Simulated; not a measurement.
`CN[SiH2][AsH2]` + `F[B]([AlH2])[SiH3]` → `CN[SiH3]` + `F[B]([SiH3])[AlH][AsH2]`  (redistribution)

Isolated molecules relaxed with PBE0-D4/def2-TZVP; ΔE leaves out vibrations. CCSD(T)/CBS is the MP2 limit (def2-TZVPP, def2-QZVPP) plus CCSD(T) − MP2 in def2-TZVPP, frozen cores. Functionals use def2-TZVPP. HSE06 is defined as in plane-wave codes. For As outer-core shells are correlated without core-valence functions, which leaves a few kJ/mol of doubt a bond. Scalar relativity is left out up to krypton. Each species was taken in one conformer, which may not be the lowest.

| level | ΔE (kJ/mol) | difference from CCSD(T)/CBS |
| --- | --- | --- |
| LDA (SPW92) | -36.8 | 0.9 |
| PBE-D4 | -36.4 | 1.3 |
| revPBE-D4 | -33.5 | 4.2 |
| r2SCAN-D4 | -38.6 | -0.9 |
| CAM-B3LYP-D4 | -35.3 | 2.4 |
| ωB97M-V | -35.3 | 2.4 |
| B2PLYP | -38.5 | -0.8 |
| PBE | -38.1 | -0.4 |
| BLYP | -38.4 | -0.7 |
| r2SCAN | -38.8 | -1.1 |
| PBE0 | -38.2 | -0.5 |
| HSE06 | -38.5 | -0.8 |
| CAM-B3LYP | -36.5 | 1.2 |
| RPA@PBE/def2-TZVPP | -36.7 | 1.0 |
| HF/def2-SVP | -38.3 | -0.6 |
| CCSD/CBS(def2) | -37.5 | 0.2 |
| CCSD(T)/CBS | -37.7 | 0 |

Task: What do rigid-rotor, harmonic-oscillator terms from PBE0-D4/def2-TZVP frequencies (298.15 K, 1 bar) make of the CCSD(T)/CBS value? (Estimate.)

Result: The calculation gave: ΔZPE = +3.1 kJ/mol, ΔH = -34.2 kJ/mol, ΔS = 6 J/(mol·K), ΔG = -36.2 kJ/mol. Modes under 50 cm⁻¹ make the entropy rough.

Largest T1 diagnostic among the species: 0.015.

Leaving LDA and LC-ωPBE aside and taking each functional with its dispersion term where it has one, the values, not all of them listed here, spread over 13.2 kJ/mol, from r2SCAN0-D4 to B97M-V.

CCSD(T)/CBS has its own doubt, a few kJ/mol and more with outer-core shells, so smaller differences from it don't rank the levels.

Wall times of runs on species here (9 to 12 atoms): revPBE-D4/def2-TZVPP single point (4 runs), 2.6 to 3.7 s each; CAM-B3LYP-D4/def2-TZVPP single point (4 runs), 3.9 to 7 s each; r2SCAN0-D4/def2-TZVPP single point (4 runs), 4.9 to 9 s each; B3LYP-D4/def2-TZVPP single point (4 runs), 5.5 to 8.5 s each; MP2/def2-QZVPP single point (4 runs), 22 to 43 s each; PBE0-D4/def2-TZVP vibrational analysis (4 runs), 2.2 to 5.1 min each. They ran on 2 to 4 threads of Arm Neoverse V1 (where recorded). Some hosts were shared with other jobs. The program was a development build.
